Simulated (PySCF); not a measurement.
Exact mass, isotope pattern and composition

Species: `C[C@H](B(F)F)C(C)(C)C`.

Calculated for natural abundance.

(1) What are the average molar mass and the monoisotopic mass?

(2) Work out the cluster of the molecular ion M+•, one line a nominal mass.

(3) What share of all molecules is the monoisotopic species?

(4) Which singly substituted isotopologues are there?

(5) What is the composition by mass?

(6) What resolving power m/Δm just matches the spacing of the species with one 13C and with one 2H?

(7) Which m/z would the protonated, sodiated and deprotonated molecule have?

## Answers

(1) For C6H13BF2, with standard atomic weights, 6 × 12.011 + 1 × 10.810 + 2 × 18.998 + 13 × 1.008 = 133.976 g/mol. From the most abundant isotopes (12C, 11B, 19F, 1H), 6 × 12.000000 + 1 × 11.009305 + 2 × 18.998403 + 13 × 1.007825 = 134.1078 u.

(2) 
| nominal mass | m/z (centroid) | relative intensity |
| --- | --- | --- |
| 133 | 133.1109 | 24.4 |
| 134 | 134.1074 | 100.0 |
| 135 | 135.1108 | 6.6 |
| 136 | 136.1142 | 0.2 |

Lines under 0.1 % of the tallest are left out. One electron mass, 0.00055 u, is taken off. Abundances used (%; other tables differ somewhat): 12C 98.93, 13C 1.07; 10B 19.9, 11B 80.1; 1H 99.9885, 2H 0.0115.

(3) 0.9893^6 × 0.801 × 1^2 × 0.999885^13 = 74.98 %.

(4) Intensity in % of the monoisotopic species:

```json
{"isotope": "10B", "mass shift (u)": "-0.99637", "m/z": "133.1109", "intensity (%)": "24.84"}
{"isotope": "13C", "mass shift (u)": "+1.00335", "m/z": "135.1106", "intensity (%)": "6.49"}
{"isotope": "2H", "mass shift (u)": "+1.00628", "m/z": "135.1136", "intensity (%)": "0.15"}
```

Species under 0.02 % are left out.

(5) C 53.79 %, B 8.07 %, F 28.36 %, H 9.78 %.

(6) They lie 0.00292 u apart at mass 135.11, so m/Δm is about 46000.

(7) [M+H]+ 135.1151, [M+Na]+ 157.0971, [M−H]− 133.1006, for the monoisotopic species (arithmetic only; whether such ions form is another matter).

Run time: the PBE0-D3(BJ)/def2-SVP geometry optimisation behind this (22 atoms in its input) took 3.7 min on one thread (processor not recorded).
